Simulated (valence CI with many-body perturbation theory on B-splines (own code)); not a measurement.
# E1 line list for Hs XCIII

Level of theory: valence CI with perturbative core correlation (CI+MBPT): six valence electrons over a frozen Dirac-Fock core [Ne], radial functions for each j: 9 s, 9 p, 8 d, 6 f, 3 g, 1 h, with the one-electron correlation potential Σ1, the two-electron term Σ2, the three-electron term Σ3, Breit, model QED; selected CI, second order for the rest, scaled by the run's own slope (own B-spline code, finite nucleus).

The last digits are not significant, and no measured levels were compared; by estimate large intervals hold to a few tenths of a per cent, small ones and those within an open d or f shell to about a per cent. Among the levels kept, up to 1500 cm⁻¹ of a level comes from second order outside the variational space, and about a tenth of that is noise between levels of different J, which matters for small intervals.

Lines 101 to 150 of 179 in falling wavelength, among levels below 3247.2 eV, chosen from the strongest by gf and those to the six lowest levels. Wavelengths and rates use the calculated energies. Electric multipoles are in the length gauge with retardation, E1 and E2 with the static RPA response of the core. Weak lines are less certain than strong ones. Lines between different terms over intervals too small for the method are left out, as are lines whose strength nearly cancels.

Levels are named by their leading jj configuration (3d3/2^4 stands for four electrons in 3d with j = 3/2), which in mixed levels can hold well under half, so a name can repeat and another be missing. Letters in brackets count levels of one name in rising energy.

```
λ vac (Å)                               Upper                           Lower   A (s⁻¹)  log gf  Branch %
    14.40      (3s^2 3p1/2^2 3d3/2 3d5/2) J=3  (3s^2 3p1/2^2 3p3/2 3d3/2) J=3  4.65e+11   -1.00      17.8
    14.35      (3s^2 3p1/2^2 3p3/2 3d5/2) J=2      (3s^2 3p1/2^2 3p3/2^2) J=2  1.71e+12   -0.58     100.0
    14.21          (3s^2 3p1/2^2 3d5/2^2) J=2  (3s^2 3p1/2^2 3p3/2 3d5/2) J=3  7.02e+11   -0.97      12.5
    14.17      (3s^2 3p1/2^2 3d3/2 3d5/2) J=3  (3s^2 3p1/2^2 3p3/2 3d3/2) J=2  2.10e+12   -0.35      80.6
    14.13      (3s^2 3p1/2^2 3d3/2 3d5/2) J=2  (3s^2 3p1/2^2 3p3/2 3d3/2) J=1  1.65e+12   -0.61      59.6
    14.12      (3s^2 3p1/2^2 3p3/2 3d5/2) J=1      (3s^2 3p1/2^2 3p3/2^2) J=0  2.63e+12   -0.63      89.3
    14.11      (3s^2 3p1/2^2 3d3/2 3d5/2) J=2  (3s^2 3p1/2^2 3p3/2 3d3/2) J=3  8.01e+10   -1.92       2.9
    14.03      (3s^2 3p1/2^2 3d3/2 3d5/2) J=4  (3s^2 3p1/2^2 3p3/2 3d3/2) J=3  2.76e+12   -0.14      98.2
    13.97      (3s^2 3p1/2^2 3d3/2 3d5/2) J=1  (3s^2 3p1/2^2 3p3/2 3d3/2) J=0  1.40e+12   -0.91      48.4
    13.96      (3s^2 3p1/2^2 3d3/2 3d5/2) J=1  (3s^2 3p1/2^2 3p3/2 3d3/2) J=1  1.28e+12   -0.95      44.4
    13.92      (3s^2 3p1/2^2 3p3/2 3d5/2) J=3      (3s^2 3p1/2^2 3p3/2^2) J=2  4.54e+12   -0.03     100.0
    13.89      (3s^2 3p1/2^2 3d3/2 3d5/2) J=2  (3s^2 3p1/2^2 3p3/2 3d3/2) J=2  1.01e+12   -0.84      36.3
    13.86          (3s^2 3p1/2^2 3d5/2^2) J=0  (3s^2 3p1/2^2 3p3/2 3d5/2) J=1  6.09e+12   -0.76     100.0
    13.80          (3s^2 3p1/2^2 3d5/2^2) J=4  (3s^2 3p1/2^2 3p3/2 3d5/2) J=4  1.40e+12   -0.44      27.3
    13.78          (3s^2 3p1/2^2 3d5/2^2) J=2  (3s^2 3p1/2^2 3p3/2 3d5/2) J=2  3.52e+12   -0.30      62.7
    13.72      (3s^2 3p1/2^2 3d3/2 3d5/2) J=1  (3s^2 3p1/2^2 3p3/2 3d3/2) J=2  1.67e+11   -1.85       5.8
    13.61      (3s^2 3p1/2^2 3p3/2 3d5/2) J=1      (3s^2 3p1/2^2 3p3/2^2) J=2  3.14e+11   -1.58      10.7
    9.215          (3s^2 3p1/2^2 3d5/2^2) J=4  (3s^2 3p1/2^2 3p3/2 3d3/2) J=3  5.71e+09   -3.18       0.1
    9.107          (3s^2 3p1/2^2 3d5/2^2) J=2  (3s^2 3p1/2^2 3p3/2 3d3/2) J=1  6.56e+09   -3.39       0.1
    9.100          (3s^2 3p1/2^2 3d5/2^2) J=2  (3s^2 3p1/2^2 3p3/2 3d3/2) J=3  1.48e+09   -4.04       0.0
    9.007          (3s^2 3p1/2^2 3d5/2^2) J=2  (3s^2 3p1/2^2 3p3/2 3d3/2) J=2  2.41e+09   -3.83       0.0
    8.835          (3s^2 3p1/2^2 3d5/2^2) J=0  (3s^2 3p1/2^2 3p3/2 3d3/2) J=1  3.97e+08   -5.33       0.0
    6.200            (3s^2 3p1/2 3p3/2^3) J=1  (3s^2 3p1/2^2 3p3/2 3d3/2) J=0  6.54e+09   -3.95       4.1
    6.198            (3s^2 3p1/2 3p3/2^3) J=1  (3s^2 3p1/2^2 3p3/2 3d3/2) J=1  1.26e+10   -3.66       7.9
    6.158            (3s^2 3p1/2 3p3/2^3) J=2  (3s^2 3p1/2^2 3p3/2 3d3/2) J=1  4.30e+10   -2.91      27.1
    6.155            (3s^2 3p1/2 3p3/2^3) J=2  (3s^2 3p1/2^2 3p3/2 3d3/2) J=3  9.82e+07   -5.55       0.1
    6.151            (3s^2 3p1/2 3p3/2^3) J=1  (3s^2 3p1/2^2 3p3/2 3d3/2) J=2  2.99e+07   -6.29       0.0
    6.112            (3s^2 3p1/2 3p3/2^3) J=2  (3s^2 3p1/2^2 3p3/2 3d3/2) J=2  3.70e+10   -2.98      23.3
    5.543      (3s 3p1/2^2 3p3/2^2 3d3/2) J=4  (3s^2 3p1/2^2 3p3/2 3d5/2) J=3  2.49e+11   -1.99       1.5
    5.490      (3s 3p1/2^2 3p3/2^2 3d3/2) J=3  (3s^2 3p1/2^2 3p3/2 3d5/2) J=2  9.92e+10   -2.50       0.6
    5.463  (3s 3p1/2^2 3p3/2^2 3d3/2) J=2 [b]  (3s^2 3p1/2^2 3p3/2 3d5/2) J=1  1.42e+11   -2.50       0.5
    4.585  (3s 3p1/2^2 3p3/2^2 3d3/2) J=2 [a]  (3s^2 3p1/2^2 3p3/2 3d3/2) J=1  7.19e+12   -0.95      67.6
    4.583  (3s 3p1/2^2 3p3/2^2 3d3/2) J=2 [a]  (3s^2 3p1/2^2 3p3/2 3d3/2) J=3  4.35e+10   -3.16       0.4
    4.576  (3s 3p1/2^2 3p3/2^2 3d3/2) J=1 [a]  (3s^2 3p1/2^2 3p3/2 3d3/2) J=0  8.37e+12   -1.10      57.1
    4.575  (3s 3p1/2^2 3p3/2^2 3d3/2) J=1 [a]  (3s^2 3p1/2^2 3p3/2 3d3/2) J=1  5.87e+12   -1.26      40.1
    4.559  (3s 3p1/2^2 3p3/2^2 3d3/2) J=2 [a]  (3s^2 3p1/2^2 3p3/2 3d3/2) J=2  3.29e+12   -1.29      31.0
    4.556      (3s 3p1/2^2 3p3/2^2 3d3/2) J=3  (3s^2 3p1/2^2 3p3/2 3d3/2) J=3  8.23e+11   -1.75       4.9
    4.550  (3s 3p1/2^2 3p3/2^2 3d3/2) J=1 [a]  (3s^2 3p1/2^2 3p3/2 3d3/2) J=2  2.77e+11   -2.59       1.9
    4.549  (3s^2 3p1/2 3p3/2^2 3d3/2) J=1 [a]      (3s^2 3p1/2^2 3p3/2^2) J=0  2.89e+12   -1.57      33.4
    4.547      (3s 3p1/2^2 3p3/2^2 3d3/2) J=4  (3s^2 3p1/2^2 3p3/2 3d3/2) J=3  1.60e+13   -0.35      97.8
    4.532      (3s 3p1/2^2 3p3/2^2 3d3/2) J=3  (3s^2 3p1/2^2 3p3/2 3d3/2) J=2  1.58e+13   -0.47      93.6
    4.521            (3s 3p1/2^2 3p3/2^3) J=2      (3s^2 3p1/2^2 3p3/2^2) J=2  2.51e+13   -0.42      99.7
    4.517  (3s 3p1/2^2 3p3/2^2 3d3/2) J=1 [b]  (3s^2 3p1/2^2 3p3/2 3d3/2) J=0  5.30e+11   -2.31       2.5
    4.515  (3s 3p1/2^2 3p3/2^2 3d3/2) J=1 [b]  (3s^2 3p1/2^2 3p3/2 3d3/2) J=1  9.55e+11   -2.06       4.6
    4.510      (3s^2 3p1/2 3p3/2 3d3/2^2) J=2  (3s^2 3p1/2^2 3p3/2 3d3/2) J=1  1.88e+12   -1.54      27.3
    4.508      (3s^2 3p1/2 3p3/2 3d3/2^2) J=2  (3s^2 3p1/2^2 3p3/2 3d3/2) J=3  5.05e+11   -2.11       7.4
    4.505  (3s^2 3p1/2 3p3/2^2 3d3/2) J=1 [b]      (3s^2 3p1/2^2 3p3/2^2) J=0  8.29e+12   -1.12      43.3
    4.495  (3s^2 3p1/2 3p3/2^2 3d3/2) J=1 [a]      (3s^2 3p1/2^2 3p3/2^2) J=2  5.64e+12   -1.29      65.2
    4.491  (3s 3p1/2^2 3p3/2^2 3d3/2) J=1 [b]  (3s^2 3p1/2^2 3p3/2 3d3/2) J=2  1.92e+13   -0.76      92.0
    4.489      (3s^2 3p1/2 3p3/2 3d3/2^2) J=1  (3s^2 3p1/2^2 3p3/2 3d3/2) J=0  2.22e+12   -1.70      20.6
```

Task: How does gf follow from A for the line at 13.80 Å?

Result: gf = 1.4992 × (2J+1)_upper × A / σ², with σ = 7246244 cm⁻¹ and 2J+1 = 9: gf = 0.360.

Cost: the run behind this took 7.2 min of wall time on one thread of Intel Xeon at 2.3 GHz. The host was shared with other jobs, which can slow a run.
